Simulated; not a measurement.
CH$_{6}$BFGe, SMILES `FB[CH2][GeH3]` at its PBE0-D4/def2-TZVP geometry, where that method's forces vanish. Charge 0, multiplicity 1.

```tsv
atom	x (Å)	y (Å)	z (Å)
F1	-2.082	1.118	-0.674
B2	-0.758	1.106	-0.799
C3	0.123	0.720	0.403
Ge4	0.496	-1.221	0.316
H5	-0.324	1.361	-1.889
H6	-0.355	0.895	1.369
H7	1.105	1.198	0.375
H8	1.205	-1.567	-1.004
H9	1.408	-1.597	1.494
H10	-0.818	-2.013	0.409
```

Problem. For each bond, give half the difference of the two atoms' forces along it (eV/Å; positive pushes the atoms apart) under PBE-D4, r2SCAN-D4, B3LYP-D4, ωB97M-V in def2-TZVPP. (Estimate.)

Solution. The calculation gave: 
```csv
bond,length (Å),PBE-D4,r2SCAN-D4,B3LYP-D4,ωB97M-V
F1–B2,1.330,0.48,0.17,0.21,0.22
B2–C3,1.539,-0.15,-0.03,-0.01,0.05
B2–H5,1.201,-0.01,-0.06,-0.17,-0.19
C3–Ge4,1.979,0.10,0.07,0.21,0.02
C3–H6,1.092,0.11,-0.01,-0.06,-0.06
C3–H7,1.092,0.10,-0.02,-0.08,-0.06
Ge4–H8,1.537,0.05,-0.05,-0.03,-0.07
Ge4–H9,1.537,0.07,-0.05,-0.05,-0.09
Ge4–H10,1.536,0.06,-0.05,-0.03,-0.07
```

B3LYP here is the variant with VWN-RPA as its local correlation; programs differ in this.

Computed with an electronic-structure code.

Wall-clock times of runs on this molecule (10 atoms): PBE-D4/def2-TZVPP single point, 3.3 s; r2SCAN-D4/def2-TZVPP single point, 4.9 s; wB97M-V/def2-TZVPP single point, 12 s; PBE0-D4/def2-TZVP vibrational analysis, 2.4 min. They ran on 4 threads of virtual AMD Turin. The hosts were shared, so the times are rough. The program was a development build.
